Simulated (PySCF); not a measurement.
From one molecule to another.

First species: C5H9NSi.
SMILES: `C=C/C=N\[SiH2]C=C`

Second species: C4H9ClOSi2.
Numbering: `[CH2:1]=[CH:2][Si@H:3]([Cl:4])[C:5](=[CH2:6])[O:7][SiH3:8]` (hydrogens: H9, H10 on C1; H11 on C2; H12 on Si3; H13, H14 on C6; H15, H16, H17 on Si8)

Cartesian coordinates in Å at the GFN2-xTB level; atoms count from 1:
```xyz
17
C4H9ClOSi2 angstrom
C      2.367    1.284   -0.088
C      2.247    0.004   -0.408
Si     1.214   -1.233    0.571
Cl     1.536   -3.086   -0.178
C     -0.619   -0.788    0.371
C     -1.570   -1.548   -0.155
O     -0.840    0.467    0.844
Si    -2.148    1.433    0.888
H      2.948    1.976   -0.678
H      1.882    1.698    0.781
H      2.754   -0.355   -1.297
H      1.566   -1.234    1.992
H     -1.344   -2.534   -0.515
H     -2.590   -1.209   -0.238
H     -3.205    0.850    1.717
H     -1.535    2.608    1.488
H     -2.669    1.680   -0.458
```

Levels: wB97X-D/def2-SVPD for dipole moment, HOMO energy, LUMO energy, HOMO–LUMO gap, static isotropic polarisability and electronic spatial extent ⟨r²⟩ about the centre of nuclear charge; TDDFT wB97X-D/def2-SVPD for lowest singlet excitation; TDA wB97X-D/def2-SVPD for lowest triplet excitation (Tamm–Dancoff); GFN2-xTB for rotational constant A and rotational constant C. Geometries: GFN2-xTB. All species are isolated and taken at one optimised geometry, non-relativistic unless stated; the electronic structure was computed with PySCF and density fitting.

Dipoles, sizes and rotational constants follow the conformer. The torsions of the flexible species, by atom-mapped SMILES:
- `[CH2:1]=[CH:2]/[CH:3]=[N:4]\[SiH2:5][CH:6]=[CH2:7]`: C1–C2–C3–N4 178°, C3–N4–Si5–C6 -97°, N4–Si5–C6–C7 23°
- `[CH2:1]=[CH:2][Si@H:3]([Cl:4])[C:5](=[CH2:6])[O:7][SiH3:8]`: C1–C2–Si3–Cl4 -173°, C2–Si3–C5–C6 119°, Si3–C5–O7–Si8 176°

Task: Which has the higher rotational constant C?

Result: The first: 1.022 GHz against 0.537 GHz, a difference of 0.485 GHz.

Task: Which of the two has the higher rotational constant A, and by how much?

Result: The first: 3.854 GHz against 1.772 GHz, a difference of 2.082 GHz.

Task: Which has the higher LUMO energy?

Result: The second: 0.97 eV against 0.04 eV, a difference of 0.93 eV.

Task: Which has the higher dipole moment?

Result: The first: 2.36 D against 1.87 D, a difference of 0.49 D.

Task: Which of the two has the higher static isotropic polarisability, and by how much?

Result: The second: 114.2 au against 97.9 au, a difference of 16.3 au.

Task: Which of the two has the higher T1 energy, and by how much?

Result: The second: 4.23 eV against 3.14 eV, a difference of 1.09 eV.

Task: Which has the higher HOMO–LUMO gap?

Result: The second: 10.09 eV against 8.82 eV, a difference of 1.27 eV.

Task: Which of the two has the higher ⟨r²⟩, and by how much?

Result: The second: 2041 bohr² against 1204 bohr², a difference of 837 bohr².

On the first: The dipole equals about 7.9 × 10⁻³⁰ C·m (1 D = 3.33564 × 10⁻³⁰ C·m). The polarisability is 14.50 Å³ as a volume (1 au = 0.148185 Å³), or 1.63 au for each of the 60 electrons.

On the second: S1 lies 3.86 eV below the HOMO–LUMO gap; its leading configuration is HOMO→LUMO, weight 0.75. No computed singlet falls in the visible range (750 to 380 nm, 1.65 to 3.26 eV); S1 lies 2.97 eV above its blue end.

Timing: of two timed runs behind this (TDDFT wB97X-D/def2-SVPD; inputs of 16 to 17 atoms), the shorter needed 73 s of wall time and the longer 79 s, on one thread of Arm Neoverse V2 (where recorded). Some hosts were shared with other jobs.
